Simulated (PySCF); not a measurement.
Input for PySCF:
```python
from pyscf import gto, scf, dft

mol = gto.M(
    atom='''
F     0.97227429   -1.31989934   -0.49748921
Se   -0.00000000    0.00000000    0.00000000
F     1.22973411    1.08914258   -0.48628133
F    -1.22973411   -1.08914258    0.48628133
F    -0.69092966    0.08112488   -1.56556125
F     0.69092966   -0.08112488    1.56556125
F    -0.97227429    1.31989934    0.49748921
''',
    basis='6-31g',
    charge=-1,
    spin=1,
    verbose=4,
)

mf = dft.ROKS(mol)
mf.xc = 'tpss'
mf.kernel()
mf.analyze()
```

**Question.** What is the computed number of basis functions (TPSS/6-31G)?

**Answer.** 81
